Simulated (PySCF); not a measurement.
All of these have the formula C7H10O. Level of theory: TDDFT B3LYP/def2-SVPD, vertical, gas phase, core orbitals frozen in the response (PySCF 2.14.0, density-fitted response routines). Geometries: PBE0-D3(BJ)/def2-SVP; one conformer of each isolated species. Triplets are in the Tamm–Dancoff approximation.

A. `O=C(C1CC1)C1CC1`
B. `O=C1C[C@@H]2CC[C@H]1C2`
C. `C1=CC(=O)C[C@@H](C1)C`
D. `COC1=CCCC=C1`

Lowest singlet levels (six at most, fewer where fewer were computed) with oscillator strengths:

1. 277 nm (f 0.068); 233 nm (f 0.006); 216 nm (f 0.012); 205 nm (f 0.003); 204 nm (f 0.058); 196 nm (f 0.058)
2. 273 nm (f 0.000); 186 nm (f 0.004); 186 nm (f 0.027); 183 nm (f 0.343); 182 nm (f 0.023); 173 nm (f 0.088); T1 4.09 eV
3. 291 nm (f 0.000); 201 nm (f 0.005); 179 nm (f 0.024); 177 nm (f 0.014); 175 nm (f 0.006); 171 nm (f 0.007); T1 3.75 eV
4. 343 nm (f 0.000); 215 nm (f 0.241); 197 nm (f 0.014); 194 nm (f 0.003); 186 nm (f 0.007); 184 nm (f 0.044)

Question: Which spectrum belongs to which structure?

Answer: 1 = D, 2 = A, 3 = B, 4 = C.
- A: S1 at 4.55 eV, HOMO→LUMO (98%); S1 has the pattern of n→π* at C=O; HOMO -7.03 and LUMO -0.78 eV.
- B: S1 at 4.26 eV, HOMO→LUMO (98%); S1 has the pattern of n→π* at C=O; HOMO -6.72 and LUMO -0.71 eV.
- C: S1 at 3.62 eV, HOMO→LUMO (98%); Löwdin shares by element: HOMO oxygen 61%, carbon 30% or more; LUMO carbon 62% or more, oxygen 21% (atoms not listed hold the other 17%); HOMO -6.87 and LUMO -1.74 eV.
- D: S1 at 4.47 eV, HOMO→LUMO (98%); Löwdin shares by element: HOMO carbon 59% or more, oxygen 11% (atoms not listed hold the other 31%); LUMO carbon 74% or more (atoms not listed hold the other 26%); HOMO -5.66 and LUMO -0.74 eV.
A and D have S1 within 0.08 eV of each other; their strongest listed levels stand at 6.76 eV (f 0.343) and 4.47 eV (f 0.068).

Time and hardware: 4 timed runs behind this (TDDFT B3LYP/def2-SVPD; inputs of 18 atoms) needed 54 s to 3.2 min of wall time each, on one thread of Arm Neoverse V1 or Arm Neoverse V2 (where recorded). Some hosts were shared, so the times are rough.
